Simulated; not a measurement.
Start from `[CH3][Zn][N]([SiH3])[SiH3]` and change one atom or group to get `[SiH3][N]([SiH3])[Ag]`.

PBE0-D4/def2-TZVP geometries, multiplicity 1. Each molecule was computed in one conformer, which needn't be the lowest.

Elements past krypton have def2 core potentials. Scalar relativity is left out up to krypton.

| property | `[CH3][Zn][N]([SiH3])[SiH3]` |
| --- | --- |
| HOMO energy (B3LYP/def2-TZVPP) / eV | -7.07 |
| HOMO energy (PBE0/def2-TZVPP) / eV | -7.29 |
| HOMO energy (ωB97M-V/def2-TZVPP) / eV | -9.57 |
| LUMO energy (B3LYP/def2-TZVPP) / eV | -0.84 |
| size of the dipole moment (ωB97M-V/def2-TZVPP) / D | 1.71 |
| LUMO energy (PBE/def2-TZVPP) / eV | -1.43 |

Question: Give the same properties after the change, and the shifts. (Estimate.)

Answer: Computed: 
| property | `[SiH3][N]([SiH3])[Ag]` | shift |
| --- | --- | --- |
| HOMO energy (B3LYP/def2-TZVPP) / eV | -6.43 | 0.64 |
| HOMO energy (PBE0/def2-TZVPP) / eV | -6.58 | 0.71 |
| HOMO energy (ωB97M-V/def2-TZVPP) / eV | -8.75 | 0.82 |
| LUMO energy (B3LYP/def2-TZVPP) / eV | -3.43 | -2.59 |
| size of the dipole moment (ωB97M-V/def2-TZVPP) / D | 5.60 | 3.89 |
| LUMO energy (PBE/def2-TZVPP) / eV | -3.94 | -2.51 |

With PBE0 the HOMO rises by 0.71 eV and the LUMO falls by 2.45 eV, so the gap narrows by about 3.16 eV. PBE moves the HOMO by 0.58 eV and ωB97M-V by 0.82 eV. Dipoles are sizes alone; their direction can turn.

B3LYP here is the variant with VWN-RPA as its local correlation; programs differ in this.

Positive LUMOs are unbound, so they and the gaps depend on the basis.

Wall-clock times of runs on species here (10 to 14 atoms): PBE0-D4/def2-TZVPP single point (2 runs), 1.9 to 5.5 s each on 2 to 4 threads, plus one NVIDIA H100 GPU for one of the runs; PBE0-D4/def2-TZVP vibrational analysis (2 runs), 74 s to 2.1 min each on 2 to 4 threads, plus one NVIDIA H100 GPU for one of the runs. They ran on AMD EPYC 7R13 or Intel Xeon 6975P-C. The hosts and some GPUs were shared, so the times are rough. The program was a development build.
